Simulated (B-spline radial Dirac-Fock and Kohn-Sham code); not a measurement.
## Form factor and incoherent scattering function of Ce¹⁴⁺

System: the Ce¹⁴⁺ ion, 1s2 2s2 2p6 3s2 3p6 3d10 4s2 4p6 4d8.

Calculated with an atomic code on a B-spline grid, using relativistic Hartree-Fock (Dirac-Fock) wave functions, averaged over the configuration. f₀ is the Fourier transform of the spherical electron density, S the Waller-Hartree incoherent function, and s = sin θ/λ.

| s (Å⁻¹) | f₀ | S |
| --- | --- | --- |
| 0 | 44.000 | 0.000 |
| 0.08 | 43.545 | 0.396 |
| 0.09 | 43.425 | 0.499 |
| 0.11 | 43.147 | 0.737 |
| 0.13 | 42.817 | 1.018 |
| 0.15 | 42.437 | 1.336 |
| 0.18 | 41.782 | 1.878 |
| 0.22 | 40.761 | 2.701 |
| 0.26 | 39.598 | 3.612 |
| 0.31 | 37.985 | 4.829 |
| 0.38 | 35.534 | 6.596 |
| 0.45 | 32.993 | 8.353 |
| 0.54 | 29.800 | 10.517 |
| 0.64 | 26.574 | 12.768 |
| 0.77 | 23.101 | 15.467 |
| 0.92 | 20.114 | 18.280 |
| 1.1 | 17.606 | 21.191 |
| 1.31 | 15.453 | 23.936 |
| 1.57 | 13.170 | 26.577 |
| 1.88 | 10.687 | 29.060 |
| 2.24 | 8.348 | 31.388 |
| 2.68 | 6.490 | 33.645 |
| 3.21 | 5.310 | 35.734 |

f₀ starts at the number of electrons, 44, and has fallen to half at s ≈ 0.83 Å⁻¹. The sum of ⟨r²⟩ over the electrons is 9.740 bohr².
